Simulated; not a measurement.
Input file:

```yaml
crystal:
  periodic: [false, false, false]
  atoms:
    - { symbol: W, position_ang: [0.0, 0.0, 0.0] }
    - { symbol: F, position_ang: [0.0, 0.0, 2.1] }
    - { symbol: O, position_ang: [1.94, 0.0, 0.0] }
    - { symbol: H, position_ang: [2.2771, -0.9519, -0.0197] }
    - { symbol: H, position_ang: [0.0, 1.72, 0.0] }
    - { symbol: H, position_ang: [-1.72, 0.0, 0.0] }
    - { symbol: F, position_ang: [0.0, -1.85, 0.0] }
    - { symbol: H, position_ang: [0.0, 0.0, -1.72] }
    - { symbol: "N", position_ang: [0.0, 0.0, 3.68] }
    - { symbol: H, position_ang: [-0.496, -0.7725, 4.21] }
    - { symbol: H, position_ang: [0.496, 0.7725, 4.21] }
magnetization:
  spin_polarized: true
  initial_magnetization: 1
basis:
  gaussian: { orbitals: def2-SVP }
hamiltonian:
  xc: hf
relax:
  f_tol: 0.15
  max_steps: 25
  restrain:
    - { distance: [1, 8], at: 2.48, k: 30.0 }
    - { distance: [0, 1], at: 1.85, k: 30.0 }
```

Command:

```bash
$ dft run input.yaml --threads 4 --pin off --max-ram 5120MiB --backend cpu --events-out ev --progress --plain --runs-dir out
```

Hardware: 4 threads of Arm Neoverse V1, with other jobs on the host.

Q: Roughly how long does this run take, and how much memory?

A: 110 s, with a peak of 0.36 GiB, for 25 ionic steps.
